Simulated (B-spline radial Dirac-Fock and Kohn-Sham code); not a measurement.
Method: relaxed Dirac-Fock hole states (ΔSCF) with Breit and QED corrections and a finite nucleus. Computed with a B-spline atomic structure program. No correlation.

Question: An atom or ion in its tabulated ground configuration has these computed binding energies (the last is its least bound level). Which is it?

```csv
level,binding energy (eV)
1s,101684.6
3d3/2,3672.7
4p3/2,1361.5
4d3/2,1123.1
4d5/2,1091.1
4f5/2,778.8
5p,614.0
```

Answer: Fr²²⁺: Z = 87 with 65 electrons, [Kr] 4d10 4f14 5s2 5p3. The hydrogen-like estimate √(E/Ry) = 86.5 for the K level lies 0.5 below Z (screening lowers it, relativity raises it); the outermost level, at 614.0 eV, fixes the charge.

Question: An atom or ion in its tabulated ground configuration has these computed binding energies (the last is its least bound level). Which is it?

```tsv
level	binding energy (eV)
L1	11857.5
L2	11393.3
L3	10536.3
M1	4313.5
M2	4118.5
M3	3915.8
M4,5	3611.8
```

Answer: Ho⁴⁴⁺: Z = 67 with 23 electrons, [Ar] 3d5.
